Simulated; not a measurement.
Neutral roentgenium, 111 electrons, occupied as [Rn] 5f14 6d10 7s1 (a chosen configuration; the ground configuration is not known). Method: Dirac Kohn-Sham, PBEsol, spin-unpolarised, spherical densities, point nucleus; computed with a radial shooting solver on a logarithmic mesh with Libxc functionals.

Normalised radial functions P(r) = r R(r) (large component), r in bohr:

r,7s1/2,6d3/2,7p1/2
0.001934,0.0616,0.0003,0.0175
0.00315,0.0648,0.0009,0.0253
0.005132,0.0548,0.0027,0.0367
0.008294,0.0226,0.0078,0.0509
0.01351,-0.0349,0.0225,0.0628
0.02201,-0.0876,0.0598,0.0548
0.03557,-0.0602,0.1319,0.0030
0.05795,0.0766,0.2067,-0.0748
0.0944,0.0994,0.1238,-0.0486
0.1538,-0.1391,-0.1939,0.1036
0.2485,-0.0223,-0.1940,0.0105
0.4049,0.2225,0.3502,-0.1576
0.6595,-0.2808,0.1203,0.1690
1.066,-0.0869,-0.6987,0.1413
1.736,0.6377,-0.7745,-0.3806
2.829,0.6103,-0.3635,-0.5823
4.608,0.2098,-0.0853,-0.3790
7.447,0.0259,-0.0086,-0.1300
12.13,0.0007,-0.0002,-0.0180

7s1/2: eigenvalue -8.598 eV, 6 radial nodes at r = 0.0103, 0.0452, 0.118, 0.255, 0.519, 1.13 bohr, <r> = 2.55 bohr, 90 % of the charge inside 3.76 bohr. 6d3/2: eigenvalue -8.174 eV, 3 radial nodes at r = 0.117, 0.299, 0.706 bohr, <r> = 1.76 bohr, 90 % of the charge inside 2.70 bohr. 7p1/2 (empty): eigenvalue -2.355 eV, 5 radial nodes at r = 0.0363, 0.111, 0.253, 0.535, 1.23 bohr, <r> = 3.51 bohr, 90 % of the charge inside 5.48 bohr.

Cost: the run behind this took 0.33 s (wall time) on one thread (processor not recorded).
